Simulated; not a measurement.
C₁₁H₁₀O₃Ti⁻, that is TiCp2(CO3) with one electron more. Total charge -1; doublet. Geometry r2SCAN-D4/def2-SVP; atoms count from 1.

```xyz
25

Ti   -0.0369   -0.1307    0.2318
C    -1.1765    0.8915   -1.6115
C    -1.7186    1.4477   -0.4194
C    -2.4046    0.4045    0.2626
C    -2.2724   -0.7833   -0.4910
C    -1.5010   -0.4951   -1.6485
H    -0.5970    1.4331   -2.3595
H    -1.6276    2.4830   -0.0868
H    -2.8513    0.4815    1.2534
H    -2.5985   -1.7733   -0.1736
H    -1.2070   -1.2076   -2.4213
C     1.7803    0.2325   -1.3638
C     2.0804   -0.9095   -0.5794
C     2.2544   -0.4718    0.7638
C     2.0635    0.9337    0.8040
C     1.7632    1.3703   -0.5086
H     1.5602    0.2319   -2.4324
H     2.1271   -1.9427   -0.9251
H     2.4168   -1.1178    1.6263
H     2.0519    1.5437    1.7074
H     1.5153    2.3912   -0.8054
O    -0.3633    0.0309    2.2053
C    -0.4184   -1.2905    2.3630
O    -0.5992   -1.8687    3.4249
O    -0.2409   -1.8843    1.1836
```

Single mean-field runs in def2-TZVP are fitted with def2-universal-jkfit.

**Question.** Estimate the Mulliken populations from the PBE0/def2-TZVP orbitals of the program.

**Answer.** 
| atom | charge (e) | spin (α − β) | d electrons |
| --- | --- | --- | --- |
| Ti1 | 0.61 | 1.08 | 2.67 |
| C2 | -0.22 | 0.00 | – |
| C3 | -0.18 | 0.01 | – |
| C4 | -0.15 | -0.01 | – |
| C5 | -0.12 | -0.02 | – |
| C6 | -0.19 | 0.01 | – |
| H7 | 0.10 | 0.00 | – |
| H8 | 0.10 | 0.00 | – |
| H9 | 0.13 | 0.00 | – |
| H10 | 0.12 | 0.00 | – |
| H11 | 0.09 | 0.00 | – |
| C12 | -0.21 | -0.01 | – |
| C13 | -0.14 | 0.01 | – |
| C14 | -0.20 | 0.00 | – |
| C15 | -0.11 | -0.01 | – |
| C16 | -0.19 | -0.01 | – |
| H17 | 0.10 | 0.00 | – |
| H18 | 0.10 | 0.00 | – |
| H19 | 0.14 | 0.00 | – |
| H20 | 0.12 | 0.00 | – |
| H21 | 0.10 | 0.00 | – |
| O22 | -0.49 | -0.03 | – |
| C23 | 0.44 | 0.01 | – |
| O24 | -0.47 | 0.00 | – |
| O25 | -0.49 | -0.03 | – |
Mulliken values depend strongly on the basis.

**Question.** Where does the spin sit?

**Answer.** Summed by element: Ti 1.08, C -0.02, H 0.00, O -0.05, of 1 unpaired in all. Largest on single atoms: Ti1 1.08, O25 -0.03, O22 -0.03.

**Question.** And the Mayer bond orders between heavy atoms (over 0.3)?

**Answer.** Ti1–O22 0.78 (2.01 Å); Ti1–O25 0.78 (2.01 Å); C2–C3 1.29 (1.42 Å); C2–C6 1.28 (1.42 Å); C3–C4 1.33 (1.42 Å); C4–C5 1.42 (1.41 Å); C5–C6 1.33 (1.42 Å); C12–C13 1.33 (1.42 Å); C12–C16 1.28 (1.42 Å); C13–C14 1.33 (1.42 Å); C14–C15 1.37 (1.42 Å); C15–C16 1.35 (1.42 Å); O22–C23 1.18 (1.33 Å); C23–O24 1.98 (1.22 Å); C23–O25 1.17 (1.33 Å).
